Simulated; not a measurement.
**Redistribution: CBrCl2F + C2H5F → CHCl2F + C2H4BrF**

Species: CBrCl2F (bromodichlorofluoromethane) `FC(Cl)(Cl)Br`, singlet; C2H5F `CCF`, singlet; CHCl2F (dichlorofluoromethane) `FC(Cl)Cl`, singlet; C2H4BrF `CC(F)Br`, singlet. The partners trade Br for H; both sit on C, so the bond types are kept.

Shapes, held fixed at every level: PBE0-D4/def2-TZVP. Programs: an electronic-structure code. The zero-point and thermal change to 298 K, harmonic and unscaled (PBE0-D4/def2-TZVP), is +2.4 kJ/mol.

```json
{"level": "HF/def2-SVP", "kind": "Hartree–Fock", "ΔH(298 K) (kJ/mol)": "-51.6", "less CCSD(T)/def2-TZVPP": "-11.8", "core time (sum over the molecules)": "–"}
{"level": "PBE-D4/def2-TZVPP", "kind": "GGA", "ΔH(298 K) (kJ/mol)": "-35.1", "less CCSD(T)/def2-TZVPP": "+4.7", "core time (sum over the molecules)": "15 s"}
{"level": "PBE0-D4/def2-TZVPP", "kind": "global hybrid", "ΔH(298 K) (kJ/mol)": "-38.9", "less CCSD(T)/def2-TZVPP": "+0.9", "core time (sum over the molecules)": "17 s"}
{"level": "r2SCAN0-D4/def2-TZVPP", "kind": "global hybrid", "ΔH(298 K) (kJ/mol)": "-41.4", "less CCSD(T)/def2-TZVPP": "-1.6", "core time (sum over the molecules)": "30 s"}
{"level": "wB97X-V/def2-TZVPP", "kind": "range-separated hybrid", "ΔH(298 K) (kJ/mol)": "-38.6", "less CCSD(T)/def2-TZVPP": "+1.2", "core time (sum over the molecules)": "48 s"}
{"level": "CCSD(T)/def2-SVP", "kind": "coupled cluster or CI", "ΔH(298 K) (kJ/mol)": "-34.2", "less CCSD(T)/def2-TZVPP": "+5.6", "core time (sum over the molecules)": "24 s"}
{"level": "CCSD(T)/def2-TZVPP", "kind": "coupled cluster or CI", "ΔH(298 K) (kJ/mol)": "-39.8", "less CCSD(T)/def2-TZVPP": "0.0", "core time (sum over the molecules)": "7.1 min"}
```

The highest level, CCSD(T)/def2-TZVPP, gives ΔH(298 K) = -39.8 kJ/mol; the levels span -51.6 to -34.2. The column of differences is taken from that level and isn't an error. No measured value is set beside it here. Relativity is left out for Br unless named. Correlated rows may include outer-core shells of Br, which these sets cover unevenly. Core time is wall time times threads, on shared x86 and Arm servers, and rough.

Wall time of the runs with 5 to 8 atoms in the input: CCSD(T)/def2-SVP single point (4 runs), 0.85 to 7 s each; PBE-D4/def2-TZVPP single point (4 runs), 0.7 to 2.9 s each; PBE0-D4/def2-TZVPP single point (4 runs), 0.9 to 3.4 s each; r2SCAN0-D4/def2-TZVPP single point (4 runs), 1.5 to 6.5 s each; wB97X-V/def2-TZVPP single point (4 runs), 2.1 to 9.5 s each; CCSD(T)/def2-TZVPP single point (4 runs), 9.5 s to 2.4 min each; PBE0-D4/def2-TZVP vibrational analysis (4 runs), 30 s to 2.1 min each. They ran on 2 to 4 threads (processor not recorded). Each time covers all that its run computed. The program was a development build.
